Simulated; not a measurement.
`O=C=[N][GeH3]`, relaxed with RKS PBE-D4/def2-SVP from a rough embedded geometry. The force threshold is 0.03 eV/Å; the program also tests the step.

Total charge 0; spin multiplicity 1.

Start:

```xyz
7

O    -0.744    0.124    2.789
C    -0.830   -0.149    1.543
N    -0.943   -0.406    0.296
Ge    0.301    0.008   -0.906
H    -0.054   -0.396   -2.332
H     1.681   -0.724   -0.518
H     0.588    1.543   -0.872
```

```csv
step,energy (eV),largest force (eV/Å),largest move (Å)
1,-61116.5348,6.359,0.000
2,-61117.1752,1.483,0.103
3,-61117.2277,0.460,0.057
4,-61117.2444,0.469,0.056
5,-61117.2628,1.101,0.198
6,-61117.2802,0.105,0.069
7,-61117.2811,0.046,0.036
8,-61117.2821,0.083,0.035
9,-61117.2822,0.015,0.010
```

End:

```xyz
7

O    -1.168   -0.091    2.818
C    -0.867   -0.136    1.674
N    -0.627   -0.217    0.487
Ge    0.464    0.062   -0.966
H    -0.301   -0.497   -2.185
H     1.789   -0.705   -0.729
H     0.710    1.584   -1.100
```

It took 12 s on 2 threads of an AMD EPYC 7R13 on a shared host, with 0.2 GiB of host memory at the peak.
